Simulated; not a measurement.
Reactions of CH9FSi3, SMILES `F[SiH]([SiH3])C[SiH3]`.

Gas-phase electronic energies from the program, PBE0-D4/def2-TZVP geometries. CBS: MP2 limit from def2 TZ/QZ plus the TZ coupled-cluster correction, frozen cores. This one scheme is used for every species, atoms too. Functionals use def2-TZVPP. B3LYP here is the variant with VWN-RPA as its local correlation; programs differ in this. No spin–orbit coupling; open shells (•) take unrestricted orbitals. Spin–orbit coupling would lower the free atoms: a little for C, F, Si. Each species was taken in one conformer, which may not be the lowest.

| reaction | CCSD(T)/CBS(def2) (kcal/mol) |
| --- | --- |
| `F[SiH]([SiH3])C[SiH3]` + `[OH][Al]([F])[F]` → `[F][Al]([F])[O][SiH3]` + `F[SiH2]C[SiH3]` | -26.8 |
| `F[SiH]([SiH3])C[SiH3]` + H–F → `F[SiH](F)[SiH3]` + `C[SiH3]` | ? |
| `F[SiH]([SiH3])C[SiH3]` + `O[SiH3]` → `F[SiH]([SiH3])O[SiH3]` + `C[SiH3]` | -27.4 |
| `F[SiH]([SiH3])C[SiH3]` + H₂O → `O[SiH](F)[SiH3]` + `C[SiH3]` | -22.3 |
| `F[SiH]([SiH3])C[SiH3]` + H₂ → `F[SiH2]C[SiH3]` + SiH₄ | -6.1 |
| `F[SiH]([SiH3])C[SiH3]` + CH₃OH → `CO[SiH](F)[SiH3]` + `C[SiH3]` | -23.8 |
| `F[SiH]([SiH3])C[SiH3]` + H₂O → `O[SiH](F)C[SiH3]` + SiH₄ | -28.5 |
| `F[SiH]([SiH3])C[SiH3]` → `F[SiH2]C[SiH3]` + `[SiH2]` | 55.1 |
| `F[SiH]([SiH3])C[SiH3]` + `NC(N)(F)F` → `NC(F)(F)N[SiH3]` + `F[SiH2]C[SiH3]` | ? |
| `F[SiH]([SiH3])C[SiH3]` → C• + F• + 9 H• + 3 Si• | ? |

Task: Fill in the missing values. (An estimate is asked.)

Result: Computed: `F[SiH]([SiH3])C[SiH3]` + H–F → `F[SiH](F)[SiH3]` + `C[SiH3]`: -31.6 kcal/mol; `F[SiH]([SiH3])C[SiH3]` + `NC(N)(F)F` → `NC(F)(F)N[SiH3]` + `F[SiH2]C[SiH3]`: -12.0 kcal/mol; `F[SiH]([SiH3])C[SiH3]` → C• + F• + 9 H• + 3 Si•: +1110.5 kcal/mol.

Largest T1 diagnostic: 0.014, for `[SiH2]`.

Wall-clock times of runs on species here (2 to 14 atoms): PBE0-D4/def2-TZVPP single point (19 runs), 0.05 to 9.6 s each on 2 to 4 threads, plus one NVIDIA H100 GPU for one of the runs; PBE0-D4/def2-TZVP vibrational analysis (15 runs), 0.15 s to 5 min each on 2 to 4 threads. They ran on various AMD EPYC, Arm Neoverse and Intel Xeon processors (where recorded). Some hosts and some GPUs were shared with other jobs. The program was a development build.
